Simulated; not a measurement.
Ideal-gas functions of H$_{4}$NO$_{3}$V, SMILES `[NH]=[V]([OH])([OH])[OH]` at 800 K and 1 bar, from a frequency run at PBE0-D4/def2-TZVP.

Molar mass 116.98 g/mol, point group Cs (symmetry number 1), electronic degeneracy 1, moments of inertia 135.778, 138.159, 149.512 u Å². Harmonic wavenumbers (cm⁻¹, unscaled): 144, 215, 237, 245, 251, 268, 333, 342, 412, 413, 663, 665, 692, 726, 764, 800, 1110, 3635, 3847, 3851, 3910.

Use S(trans) = R[1.5 ln M + 2.5 ln T − 1.1517]; rotational temperatures θ = 24.2544 K / I; S(rot) = R[ln(√π/σ · √(T³/θAθBθC)) + 1.5]; for each mode x = 1.438777 ν̃/T, S = R[x/(eˣ − 1) − ln(1 − e⁻ˣ)] and H = RT x/(eˣ − 1); 1 cm⁻¹ = 0.0119627 kJ/mol; R = 8.31446 J/(mol·K).

Question: By hand: the entropy, in J/(mol·K).

Answer: Translation 188.8. Rotation: θ = 0.1786, 0.1756, 0.1622 K, giving 122.6. Vibration, mode by mode: 19.57, 16.27, 15.47, 15.20, 15.00, 14.46, 12.70, 12.49, 10.99, 10.98, 7.33, 7.30, 7.01, 6.66, 6.30, 5.97, 3.82, 0.09, 0.07, 0.06, 0.06, in all 187.8. Electronic 0.0. Sum 499.2 J/(mol·K).

Question: By hand: H − E and G − E in kJ/mol, counted from the electronic energy.

Answer: Zero-point energy ½ × 23523 × 0.0119627 = 140.7; thermal vibration 72.8; translation, rotation and pV give 4 RT = 26.6. H − E = 240.1 kJ/mol, and G − E = 240.1 − 800 × 499.2/1000 = -159.3 kJ/mol.

Vibration gives 38 % of the entropy, 19.6 J/(mol·K) of it from the mode under 150 cm⁻¹: soft modes count most, and the harmonic formula is weakest for them. The sum counts one conformer and one mirror image; others add a mixing term.

Wall times of runs on this molecule (9 atoms): PBE0-D4/def2-TZVP relaxation, 17 s; PBE0-D4/def2-TZVP vibrational analysis, 61 s. They ran on 4 threads of AMD EPYC 9R45. The hosts were shared, and the program was a development build.
